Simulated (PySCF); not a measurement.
C₇H₅O₂ (doublet state).
Numbering: `[CH3:1][C:2]1=[C:3][C:4](=[O:5])[CH:6]=[CH:7][C:8]1=[O:9]` (hydrogens: H10, H11, H12 on C1; H13 on C6; H14 on C7)

Theory: UKS B3LYP, pcH-1 on C H O, non-relativistic, mean-field spin-orbit, GIAO (PySCF 2.14.0). Geometry: GFN2-xTB; no solvent, vibrations or thermal averaging. GFN2-xTB frequencies show an imaginary mode (57i cm⁻¹), so this geometry is no minimum at that level. The geometry wasn't refined by DFT: couplings that depend on bond lengths, twists or pyramidal angles can differ widely from those at the functional's own minimum. No stability test was run, so a lower SCF solution isn't excluded.

(1) What is the g tensor, term by term?

(2) At 93.686 GHz, how far is the centre of the isotropic spectrum from where a free electron (g = 2.002319) resonates?

(3) What effective moment and Curie constant follow for a powder?

(4) Average each term over the three axes. Which is largest in size?

(5) In a frozen sample, at which fields do the three g values resonate at 9.5, 34, 94 and 263 GHz (hyperfine left aside), and which band first spreads them over more than twice a line width of 0.5 mT?

Results:

(1) 
```tsv
Δg (ppt)	1	2	3
relativistic mass correction	-0.25	-0.25	-0.25
gauge correction	-0.01	0.04	0.05
orbital Zeeman/spin–orbit	0.23	1.10	5.67
total	-0.02	0.89	5.47
```

So g = 2.00230, 2.00321, 2.00779 and g_iso = 2.00443; the tensor is rhombic: the two nearest values differ by 17 % of g3 − g1. Axes: g2 points within 13° of the C1–C2 bond.

(2) B = hν/(g μB) with μB/h = 13.99624 MHz/mT gives 3342.95 mT for the free electron and 3339.42 mT at g_iso, 3.52 mT lower.

(3) With the mean of g² = 4.0178 and S(S+1) = 0.75: μ_eff = √(⟨g²⟩S(S+1)) = 1.736 μB and χT = 0.12505·⟨g²⟩·S(S+1) = 0.377 cm³ K/mol (cgs; spin-Hamiltonian part alone).

(4) The orbital-Zeeman/spin–orbit term 2.33, the mass correction -0.25 and the gauge correction 0.03 ppt, for a total of 2.11 ppt. The orbital-Zeeman/spin–orbit term is the largest in size. The mass correction is the same along every axis, so the anisotropy comes from the other two: their spans along these axes are 0.06 (gauge) and 5.44 ppt (orbital Zeeman/spin–orbit).

(5) 
```tsv
band	GHz	B(g3) mT	B(g2) mT	B(g1) mT	spread mT
X	9.5	338.06	338.83	338.99	0.93
Q	34.0	1209.90	1212.66	1213.22	3.32
W	94.0	3345.02	3352.66	3354.19	9.18
J	263.0	9358.93	9380.30	9384.61	25.68
```

The spread grows in proportion to the frequency. Q band is the first where it exceeds 1.0 mT.

The largest Mulliken spin populations are on O5 (+0.29), O9 (+0.25), C2 (+0.14) and C6 (+0.12).

The HOMO–LUMO gaps are 1.22 eV among the α and 3.25 eV among the β orbitals.

The SMILES draws the unpaired electron on C3; the largest computed Mulliken spin population is on O5 (0.29 against -0.01).

Run time: the PySCF run behind this (14 atoms in its input) took 2 min on one thread of Arm Neoverse V1, with a peak memory of 1 GiB. The host was shared, so the time is rough.
